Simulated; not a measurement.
A set of 12 reactions (ligand exchange), with CCSD(T)/CBS values in kJ/mol:

| reaction | ΔE |
| --- | --- |
| `[OH][GeH2][CH2]Cl` + `N[SiH](O)Cl` → `[OH][GeH2][NH][SiH](O)Cl` + `CCl` | -49.7 |
| `[Cl][InH][Cl]` + `CCO` → `CC[O][InH][Cl]` + HCl | 78.0 |
| `C[N](C)[SnH2][OH]` + HBr → `[OH][SnH2][Br]` + `CNC` | -110.9 |
| `CBO[SiH](N)F` + `C[SiH2]N` → `CBN[SiH2]C` + `N[SiH](O)F` | 0.1 |
| `[SiH3][SiH2][N]1[CH2][AlH]1` + `O[SiH2]F` → `F[SiH2]O[SiH2][SiH3]` + `[CH2]1[NH][AlH]1` | -27.5 |
| `CBCCO` + `O=C(O)O` → `CBOC(=O)O` + `CCO` | -115.3 |
| `F[SiH2]/N=[CH]/[GaH2]` + H–F → `[F][GaH2]` + `C=N[SiH2]F` | -104.4 |
| `CBO[SiH](N)F` + `N[SiH2]N` → `N[SiH2]N[SiH](N)F` + `CBO` | 24.9 |
| `[SH][K]` + `CNC` → `C[N](C)[K]` + H₂S | 153.4 |
| `N[SiH](F)C[SiH3]` + `[OH][SnH3]` → `N[SiH](F)[O][SnH3]` + `C[SiH3]` | -130.1 |
| `C[SiH2][GeH2][F]` + `[NH2][GeH3]` → `[F][GeH2][NH][GeH3]` + `C[SiH3]` | -23.9 |
| `C[N]1[AlH][CH]1[SiH3]` + `[OH][Mg][O][SiH3]` → `[SiH3][O][Mg][O][SiH3]` + `C[N]1[CH2][AlH]1` | -118.4 |

Gas-phase electronic energies from the program, PBE0-D4/def2-TZVP geometries. CCSD(T)/CBS adds triple-zeta CCSD(T) − MP2 to the extrapolated MP2 energy (def2 sets, frozen cores). This one scheme is used for every species. DFT in def2-TZVPP. B3LYP here is the variant with VWN-RPA as its local correlation; programs differ in this. def2 core potentials past Kr. For Br, Ga, Ge, In, K, Mg, Sn outer-core shells are correlated without core-valence functions, which leaves a few kJ/mol of doubt a bond. Scalar relativity is left out up to krypton. One conformer a species, not always the lowest. Close contacts that the SMILES don't draw, and that count in the energies: Ga···N 2.25 Å in `F[SiH2]/N=[CH]/[GaH2]`.

Question: Give the mean, mean absolute and largest difference (level minus CCSD(T)/CBS, kJ/mol) for: PBE-D4, r2SCAN-D4, PBE0-D4, B3LYP-D4, B2PLYP, PBE, r2SCAN, PBE0, B3LYP, HF/def2-TZVPP, CCSD(T)/def2-TZVPP, HF/def2-QZVPP, SCS-MP2/def2-QZVPP, CCSD/CBS(def2). (Best estimate.)

Answer: The calculation gave: 
```tsv
level	mean	mean absolute	largest
PBE-D4	3.2	8.5	19.7
r2SCAN-D4	0.0	4.0	-12.3
PBE0-D4	3.1	6.8	14.3
B3LYP-D4	-1.5	4.4	-16.3
B2PLYP	-2.1	4.7	-19.7
PBE	3.1	8.6	20.5
r2SCAN	-0.1	4.3	-13.9
PBE0	3.1	7.6	16.0
B3LYP	-1.5	8.0	-26.6
HF/def2-TZVPP	-4.3	21.2	-40.2
CCSD(T)/def2-TZVPP	-0.9	2.4	5.9
HF/def2-QZVPP	-5.0	22.1	-42.6
SCS-MP2/def2-QZVPP	-2.4	3.5	-11.8
CCSD/CBS(def2)	-0.2	3.0	5.4
```

The largest T1 diagnostic in the set is 0.015, for `CC[O][InH][Cl]` (customary mark 0.02).

CCSD(T)/CBS is a level of theory with its own doubt, and the functionals carry their triple-zeta basis error, so these figures describe this set and don't rank the functionals.

Wall-clock times of runs on species here (2 to 15 atoms): PBE-D4/def2-TZVPP single point (44 runs), 0.2 to 4.6 s each on 2 to 4 threads, plus one NVIDIA H100 GPU for 4 of the runs; r2SCAN-D4/def2-TZVPP single point (44 runs), 0.45 to 8 s each on 2 to 4 threads, plus one NVIDIA H100 GPU for 4 of the runs; MP2/def2-QZVPP single point (33 runs), 3.3 to 37 s each on 2 to 4 threads, plus one NVIDIA H100 GPU for 6 of the runs; PBE0-D4/def2-TZVP vibrational analysis (34 runs), 1.2 s to 4.5 min each on 2 to 4 threads, plus one NVIDIA H100 GPU for one of the runs. They ran on various AMD EPYC, Arm Neoverse and Intel Xeon processors (where recorded). Some hosts and some GPUs were shared with other jobs. The program was a development build.
